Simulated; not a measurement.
Task: Bh III, 105 electrons, occupied as [Rn] 5f14 6d4 7s1. Calculated with a radial shooting solver on a logarithmic mesh with Libxc functionals: Dirac Kohn-Sham, BLYP, spin-unpolarised, spherical densities, finite nucleus; open shells fill j = l - 1/2 first; Fermi nuclear charge, rms radius 5.97 fm (estimated from 0.836 A^(1/3) + 0.57 fm).

Spin-orbit splittings of the eigenvalues, e(l+1/2) - e(l-1/2), with zeta = 2 splitting/(2l+1) and mean radii in bohr:

| shell | occ. | splitting (eV) | zeta (eV) | <r> j=l-1/2 | <r> j=l+1/2 |
|---|---|---|---|---|---|
| 2p | 6 | 8392 | 5595 | 0.03454 | 0.04705 |
| 3p | 6 | 2008 | 1338 | 0.1074 | 0.1297 |
| 3d | 10 | 362.4 | 145.0 | 0.1108 | 0.1171 |
| 4p | 6 | 561.1 | 374.1 | 0.2446 | 0.2860 |
| 4d | 10 | 94.88 | 37.95 | 0.2780 | 0.2894 |
| 4f | 14 | 27.35 | 7.814 | 0.2696 | 0.2749 |
| 5p | 6 | 154.4 | 102.9 | 0.5078 | 0.5919 |
| 5d | 10 | 22.36 | 8.944 | 0.6345 | 0.6613 |
| 5f | 14 | 4.086 | 1.168 | 0.8216 | 0.8438 |
| 6p | 6 | 27.73 | 18.48 | 1.146 | 1.397 |
| 6d | 4 | 1.934 | 0.7736 | 1.929 | 2.054 |
| 7p | 0 | ? | ? | 3.075 | 3.675 |

Estimate the 7p splitting.

Result: 3.199 eV (zeta = 2.133 eV).

The calculation behind this took 0.24 s on one thread (processor not recorded).
